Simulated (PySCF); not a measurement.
Ga(H)2(OH)(SH2) (GaH₅OS), SMILES S.[GaH2][OH] (of its parts, which are bonded in the computed structure), neutral, multiplicity 1.

Geometry: B3LYP-D3(BJ)/def2-SVP.

Method: B3LYP/def2-TZVPD (PySCF).

Isolated molecule, no solvent.

```
Item                                                                                                           Result
---------------------------------------------------------------------------------------------  ----------------------
total energy                                                                                      -2401.41986 hartree
highest occupied level                                                                                       -7.69 eV
lowest empty level                                                                                           -0.79 eV
orbital gap                                                                                                   6.89 eV
dipole moment                                                                                                  1.62 D
quadrupole, principal values (traceless, Buckingham form, about the centre of nuclear charge)   -7.61, 0.09, 7.52 D·Å
mean static polarisability                                                                       62.3 bohr³ (9.24 Å³)
polarisability, principal values                                                               57.4, 58.7, 70.9 bohr³
```
